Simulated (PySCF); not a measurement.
PySCF job for B(H)3(PH3) cation (BH₆P), SMILES B.P (of its parts, which are bonded in the computed structure), charge +1, multiplicity 2, TDA-M06-2X/def2-SVPD. The structure is a stationary point at r2SCAN-D4/def2-TZVP. The multiplicity is an assumed one; other spin states were not compared. The isomer is the one that the SMILES or the coordinates give; other isomers of the formula were not compared.

```python
import numpy as np
from pyscf import gto, scf, dft, tdscf

mol = gto.M(
    atom='''
    B    -0.15514314   -1.30715490    0.00000000
    H     0.85926147   -1.92111966    0.49796778
    H    -1.18681756   -1.87575541   -0.00000000
    H     0.85926147   -1.92111966   -0.49796778
    P     0.00948695    0.58809606   -0.00000000
    H    -0.61202741    1.17990369    1.11150155
    H    -0.61202741    1.17990369   -1.11150154
    H     1.32576085    1.07252099   -0.00000000
    ''',
    basis='def2-SVPD',
    charge=1,
    spin=1,
    max_memory=1600,
    verbose=4,
)
mf = dft.UKS(mol, xc='m06-2x').density_fit(auxbasis='def2-universal-jkfit')
mf.grids.level = 4
mf.conv_tol = 1e-9
mf.max_cycle = 100
mf.kernel()
fine, coarse = mf.grids, dft.Grids(mol).set(level=1).build(with_non0tab=True)
for _ in range(3):  # follow internal instabilities
    mf.grids = coarse
    mo, _, stable, _ = mf.stability(return_status=True, nroots=4)
    mf.grids = fine
    if stable:
        break
    mf.kernel(mf.make_rdm1(mo, mf.mo_occ))
mf.grids = dft.Grids(mol).set(level=2).build(with_non0tab=True)  # coarser grid for the response kernel
td = tdscf.TDA(mf)
td.nstates = 10
td.conv_tol = 1e-4
td.kernel(x0=td.get_init_guess(mf, 15))
td.analyze()
```

Output:

```
PySCF version 2.14.0

[INPUT] verbose = 4
[INPUT] num. atoms = 8
[INPUT] num. electrons = 25
[INPUT] charge = 1
[INPUT] spin (= nelec alpha-beta = 2S) = 1
[INPUT] symmetry False subgroup None
[INPUT] Mole.unit = angstrom
[INPUT] Symbol           X                Y                Z      unit          X                Y                Z       unit  Magmom
[INPUT]  1 B     -0.155143140000  -1.307154900000   0.000000000000 AA   -0.293178044705  -2.470164763383   0.000000000000 Bohr   0.0
[INPUT]  2 H      0.859261470000  -1.921119660000   0.497967780000 AA    1.623768847691  -3.630390009918   0.941022723058 Bohr   0.0
[INPUT]  3 H     -1.186817560000  -1.875755410000   0.000000000000 AA   -2.242760148225  -3.544664001571   0.000000000000 Bohr   0.0
[INPUT]  4 H      0.859261470000  -1.921119660000  -0.497967780000 AA    1.623768847691  -3.630390009918  -0.941022723058 Bohr   0.0
[INPUT]  5 P      0.009486950000   0.588096060000   0.000000000000 AA    0.017927737257   1.111340488336   0.000000000000 Bohr   0.0
[INPUT]  6 H     -0.612027410000   1.179903690000   1.111501550000 AA   -1.156564185627   2.229694827464   2.100433516530 Bohr   0.0
[INPUT]  7 H     -0.612027410000   1.179903690000  -1.111501540000 AA   -1.156564185627   2.229694827464  -2.100433497632 Bohr   0.0
[INPUT]  8 H      1.325760850000   1.072520990000   0.000000000000 AA    2.505324913171   2.026770933947   0.000000000000 Bohr   0.0

nuclear repulsion = 58.9644362324066
number of shells = 42
number of NR pGTOs = 132
number of NR cGTOs = 92
basis = def2-SVPD
ecp = {}


[settings echo left out]
init E= -369.565122646919
  alpha nocc = 13  HOMO = -0.201095632961036  LUMO = 0.000632557128460665
  beta  nocc = 12  HOMO = -0.393673761067359  LUMO = -0.201095632961036

WARN: HOMO -0.201095632961036 >= LUMO -0.201095632961036

cycle= 1 E= -369.228009421795  delta_E= 0.337  |g|= 0.183  |ddm|= 1.86
  alpha nocc = 13  HOMO = -0.535379025258982  LUMO = -0.197222541357929
  beta  nocc = 12  HOMO = -0.641547792667341  LUMO = -0.336555641983973
  HOMO = -0.535379025259  LUMO = -0.336555641984  gap/eV = 5.41026
cycle= 2 E= -369.257686828746  delta_E= -0.0297  |g|= 0.0725  |ddm|= 0.565
  alpha nocc = 13  HOMO = -0.513674126021281  LUMO = -0.167249828495071
  beta  nocc = 12  HOMO = -0.63223468997425  LUMO = -0.304565560455111
  HOMO = -0.513674126021  LUMO = -0.304565560455  gap/eV = 5.69013
cycle= 3 E= -369.261246621586  delta_E= -0.00356  |g|= 0.0178  |ddm|= 0.271
  alpha nocc = 13  HOMO = -0.512577230019259  LUMO = -0.166460617840797
  beta  nocc = 12  HOMO = -0.631979014762256  LUMO = -0.297024457763421
  HOMO = -0.512577230019  LUMO = -0.297024457763  gap/eV = 5.86549
cycle= 4 E= -369.261520775163  delta_E= -0.000274  |g|= 0.00422  |ddm|= 0.068
  alpha nocc = 13  HOMO = -0.513751257397994  LUMO = -0.166144468644678
  beta  nocc = 12  HOMO = -0.631365034688912  LUMO = -0.29509161769847
  HOMO = -0.513751257398  LUMO = -0.295091617698  gap/eV = 5.95003
cycle= 5 E= -369.261544933794  delta_E= -2.42e-05  |g|= 0.0013  |ddm|= 0.0152
  alpha nocc = 13  HOMO = -0.513957150826953  LUMO = -0.166388739414067
  beta  nocc = 12  HOMO = -0.631683703093166  LUMO = -0.294550818607864
  HOMO = -0.513957150827  LUMO = -0.294550818608  gap/eV = 5.97035
cycle= 6 E= -369.261547351157  delta_E= -2.42e-06  |g|= 0.000381  |ddm|= 0.00444
  alpha nocc = 13  HOMO = -0.513972940699941  LUMO = -0.166357409403198
  beta  nocc = 12  HOMO = -0.631636956103361  LUMO = -0.294433278962735
  HOMO = -0.5139729407  LUMO = -0.294433278963  gap/eV = 5.97398
cycle= 7 E= -369.261547540119  delta_E= -1.89e-07  |g|= 0.000117  |ddm|= 0.00125
  alpha nocc = 13  HOMO = -0.514002459394541  LUMO = -0.1663610190926
  beta  nocc = 12  HOMO = -0.631661399876865  LUMO = -0.294440222588573
  HOMO = -0.514002459395  LUMO = -0.294440222589  gap/eV = 5.97459
cycle= 8 E= -369.261547558115  delta_E= -1.8e-08  |g|= 3.04e-05  |ddm|= 0.000433
  alpha nocc = 13  HOMO = -0.513989064471811  LUMO = -0.166357933216142
  beta  nocc = 12  HOMO = -0.631647188767499  LUMO = -0.294430714375678
  HOMO = -0.513989064472  LUMO = -0.294430714376  gap/eV = 5.97449
cycle= 9 E= -369.261547559207  delta_E= -1.09e-09  |g|= 9.42e-06  |ddm|= 0.000102
  alpha nocc = 13  HOMO = -0.513992694399653  LUMO = -0.166358458687367
  beta  nocc = 12  HOMO = -0.631651375510728  LUMO = -0.294434776292906
  HOMO = -0.5139926944  LUMO = -0.294434776293  gap/eV = 5.97448
cycle= 10 E= -369.261547559298  delta_E= -9.08e-11  |g|= 2.32e-06  |ddm|= 2.76e-05
  alpha nocc = 13  HOMO = -0.513991845908067  LUMO = -0.166358324853608
  beta  nocc = 12  HOMO = -0.631651066312698  LUMO = -0.294434370781461
  HOMO = -0.513991845908  LUMO = -0.294434370781  gap/eV = 5.97446
Extra cycle  E= -369.261547559304  delta_E= -5.46e-12  |g|= 1.09e-06  |ddm|= 7.28e-06
converged SCF energy = -369.261547559304  <S^2> = 0.75380489  2S+1 = 2.0038013
tot grids = 26424
uhf_internal: lowest eigs of H = [0.34273758 0.42630473 0.45821947 0.49937775]
<class 'pyscf.df.df_jk.DFUKS'> wavefunction is stable in the internal stability analysis
tot grids = 55368


******** <class 'pyscf.tdscf.uks.TDA'> for <class 'pyscf.df.df_jk.DFUKS'> ********
nstates = 10
deg_eia_thresh = 1.000e-03
wfnsym = None
conv_tol = 0.0001
eigh lindep = 1e-12
eigh level_shift = 0
eigh max_cycle = 100


Excitation energies (eV)
[4.73104952 5.92927978 6.32532008 6.85986567 6.90925807 7.17087955
 7.9293025  8.19956614 8.2651161  8.3328768 ]

** Excitation energies and oscillator strengths **
Excited State   1:      4.73105 eV    262.06 nm  f=0.0005
      12b ->   13b     -0.97719
      12b ->   27b     -0.11286
Excited State   2:      5.92928 eV    209.10 nm  f=0.0017
      13a ->   14a      0.92831
      13a ->   17a      0.10027
      11b ->   13b      0.25175
Excited State   3:      6.32532 eV    196.01 nm  f=0.0038
      13a ->   14a     -0.29247
      13a ->   17a      0.19292
       9b ->   13b      0.26602
      11b ->   13b      0.86746
Excited State   4:      6.85987 eV    180.74 nm  f=0.0119
      13a ->   15a      0.78617
      13a ->   17a      0.54119
      13a ->   21a     -0.13990
      11b ->   13b     -0.18843
Excited State   5:      6.90926 eV    179.45 nm  f=0.1260
      13a ->   16a      0.97308
      13a ->   18a     -0.11478
      10b ->   13b      0.11208
Excited State   6:      7.17088 eV    172.90 nm  f=0.0014
      13a ->   15a      0.53811
      13a ->   17a     -0.75586
      13a ->   19a     -0.13785
      13a ->   20a     -0.16553
      13a ->   23a      0.16122
      13a ->   28a      0.12958
      11b ->   13b      0.14067
Excited State   7:      7.92930 eV    156.36 nm  f=0.1143
      13a ->   18a      0.93075
      13a ->   26a     -0.10134
      10b ->   13b      0.25109
Excited State   8:      8.19957 eV    151.21 nm  f=0.0263
      10a ->   16a      0.14644
      13a ->   16a     -0.13975
      13a ->   18a     -0.25204
      10b ->   13b      0.91675
      10b ->   16b     -0.12976
Excited State   9:      8.26512 eV    150.01 nm  f=0.0010
      13a ->   14a     -0.10636
      13a ->   15a     -0.16553
      13a ->   19a     -0.59459
      13a ->   20a     -0.33676
      13a ->   21a     -0.26464
      13a ->   22a     -0.11403
       9b ->   13b      0.56498
      11b ->   13b     -0.19322
Excited State  10:      8.33288 eV    148.79 nm  f=0.0080
      13a ->   15a     -0.14763
      13a ->   19a     -0.54578
      13a ->   21a     -0.21731
      13a ->   22a     -0.10126
       9b ->   13b     -0.71197
      11b ->   13b      0.21671

** Transition electric dipole moments (AU) **
state          X           Y           Z        Dip. S.      Osc.
  1         0.0000     -0.0000      0.0676      0.0046      0.0005
  2        -0.0000      0.0000      0.1084      0.0118      0.0017
  3         0.0000     -0.0000      0.1574      0.0248      0.0038
  4         0.0000     -0.0000      0.2666      0.0711      0.0119
  5         0.2660     -0.8209     -0.0000      0.7446      0.1260
  6        -0.0000      0.0000      0.0906      0.0082      0.0014
  7        -0.5981      0.4805      0.0000      0.5886      0.1143
  8        -0.0024      0.3621      0.0000      0.1311      0.0263
  9        -0.0000      0.0000      0.0713      0.0051      0.0010
 10         0.0000     -0.0000      0.1983      0.0393      0.0080

** Transition velocity dipole moments (imaginary part, AU) **
state          X           Y           Z        Dip. S.      Osc.
  1         0.0000     -0.0000      0.0159      0.0003      0.0010
  2        -0.0000      0.0000      0.0344      0.0012      0.0036
  3         0.0000     -0.0000      0.0073      0.0001      0.0002
  4         0.0000     -0.0000      0.1036      0.0107      0.0284
  5         0.0298     -0.1461     -0.0000      0.0222      0.0583
  6        -0.0000      0.0000     -0.0055      0.0000      0.0001
  7        -0.1090      0.1096     -0.0000      0.0239      0.0546
  8         0.0095      0.0658     -0.0000      0.0044      0.0098
  9         0.0000      0.0000      0.0439      0.0019      0.0042
 10        -0.0000     -0.0000      0.0633      0.0040      0.0087

** Transition magnetic dipole moments (imaginary part, AU) **
state          X           Y           Z
  1         0.5142     -0.5894      0.0000
  2        -0.2611     -0.2592     -0.0000
  3        -0.2628     -0.4387      0.0000
  4         0.7870      0.0409      0.0000
  5        -0.0000     -0.0000      0.2371
  6         0.3246     -0.1360     -0.0000
  7         0.0000      0.0000      0.6740
  8         0.0000      0.0000     -0.1967
  9        -0.0164     -0.2927     -0.0000
 10        -0.0104      0.2768      0.0000
```

The run converged.

Cost: roughly 5 core-minutes.
